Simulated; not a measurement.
A set of 12 reactions (redistribution), with CCSD(T)/CBS values in kJ/mol:

```
                                                                                           reaction      ΔE
                          `C[SiH](F)N[SiH2]O` + `C#C[SiH2]CO` → `O[SiH2]N[SiH](O)F` + `C#C[SiH2]CC`  -170.5
                              `CN1[SiH2][SiH2]1` + `CO[SiH](N)F` → `CN1[SiH2][SiH]1F` + `CO[SiH2]N`    17.4
                      `[CH3][Al]([SH])[SH]` + `CB(N)O[SiH3]` → `[SiH3][O][Al]([SH])[SH]` + `CB(C)N`   -35.5
                                  `CC[SiH2][SnH3]` + `C=C[SiH2]N` → `C=C[SiH2][SnH3]` + `CC[SiH2]N`     2.7
`[NH2][InH][NH2]` + `[NH2][Ta]([NH2])(=[O])[Cl]` → `[NH2][InH][Cl]` + `[NH2][Ta]([NH2])([NH2])=[O]`   -24.5
              `C[O][Ge]([SH])([Cl])[Cl]` + `N[SiH](F)F` → `C[O][Ge]([F])([SH])[Cl]` + `N[SiH](F)Cl`    59.0
                `[CH3][InH][Cl]` + `C#[C][In]([Cl])[Cl]` → `C#[C][InH][Cl]` + `[CH3][In]([Cl])[Cl]`   -13.8
                       `C=C[SiH2]BN` + `[CH3][AlH][SiH2]F` → `[CH3][AlH][BH]N` + `C=C[SiH2][SiH2]F`    17.3
            `[SiH3][SiH]1CBC1` + `[CH3][GeH]([F])[F]` → `B1C[SiH2]C1` + `[CH3][Ge]([F])([F])[SiH3]`   -10.1
                      `[CH3][Bi]([CH3])[F]` + `C[Si](C)(F)F` → `[CH3][Bi]([F])[F]` + `C[Si](C)(C)F`    77.7
            `[F][Al]([SH])[O][SiH3]` + `[OH][InH][Br]` → `[OH][Al]([F])[SH]` + `[SiH3][O][InH][Br]`     0.9
                    `[CH3][Zn][Se]C(F)(F)F` + `OB(O)[TeH]` → `[CH3][Zn][TeH]` + `OB(O)[Se]C(F)(F)F`   -28.9
```

Gas-phase electronic energies from the program, PBE0-D4/def2-TZVP geometries. CCSD(T)/CBS adds triple-zeta CCSD(T) − MP2 to the extrapolated MP2 energy (def2 sets, frozen cores). This one scheme is used for every species. Functionals use def2-TZVPP. def2 core potentials past Kr. For Bi, Br, Ge, In, Se, Sn, Ta, Te outer-core shells are correlated without core-valence functions, which leaves a few kJ/mol of doubt a bond. Scalar relativity is left out up to krypton. Each species was taken in one conformer, which may not be the lowest.

Question: Give the mean, mean absolute and largest difference (level minus CCSD(T)/CBS, kJ/mol) for: r2SCAN-D4, PBE0-D4, ωB97X-V, ωB97M-V, B2PLYP, PBE, PBE0, SCS-MP2/def2-TZVPP, CCSD(T)/def2-TZVPP, HF/def2-QZVPP, MP2/def2-QZVPP, SCS-MP2/def2-QZVPP, HF/CBS(def2), MP2/CBS(def2). (An estimate is asked.)

Answer: The calculation gave: 
```csv
level,mean,mean absolute,largest
r2SCAN-D4,-0.6,2.8,-9.3
PBE0-D4,0.3,3.5,11.5
ωB97X-V,-1.1,3.1,-9.9
ωB97M-V,-0.7,2.8,6.8
B2PLYP,-0.9,1.6,3.1
PBE,-0.6,5.7,18.0
PBE0,-0.2,3.5,9.8
SCS-MP2/def2-TZVPP,0.1,2.1,7.5
CCSD(T)/def2-TZVPP,0.9,1.2,8.6
HF/def2-QZVPP,-2.0,5.6,-16.0
MP2/def2-QZVPP,0.2,2.4,-7.5
SCS-MP2/def2-QZVPP,-0.4,1.6,-5.9
HF/CBS(def2),-2.1,5.5,-15.9
MP2/CBS(def2),-0.1,2.0,-7.5
```

The largest T1 diagnostic in the set is 0.020, for `[NH2][Ta]([NH2])([NH2])=[O]` (customary mark 0.02).

CCSD(T)/CBS is a level of theory with its own doubt, and the functionals carry their triple-zeta basis error, so these figures describe this set and don't rank the functionals.

Wall-clock times of runs on species here (5 to 14 atoms): PBE0-D4/def2-TZVPP single point (48 runs), 1.4 to 15 s each on 2 to 4 threads, plus one NVIDIA H100 GPU for 5 of the runs; wB97X-V/def2-TZVPP single point (48 runs), 2.3 to 29 s each on 2 to 4 threads, plus one NVIDIA H100 GPU for 5 of the runs; wB97M-V/def2-TZVPP single point (48 runs), 3 to 42 s each on 2 to 4 threads, plus one NVIDIA H100 GPU for 5 of the runs; CCSD(T)/def2-QZVPP single point (4 runs), 6 to 20 s each on one NVIDIA H100 GPU, with 2 threads; PBE0-D4/def2-TZVP relaxation (48 runs), 11 s to 3.2 min each on 2 to 4 threads, plus one NVIDIA H100 GPU for 10 of the runs; PBE0-D4/def2-TZVP vibrational analysis (35 runs), 51 s to 5.3 min each on 2 to 4 threads, plus one NVIDIA H100 GPU for one of the runs. They ran on various AMD EPYC, Arm Neoverse and Intel Xeon processors (where recorded). Some hosts and some GPUs were shared, and the program was a development build.
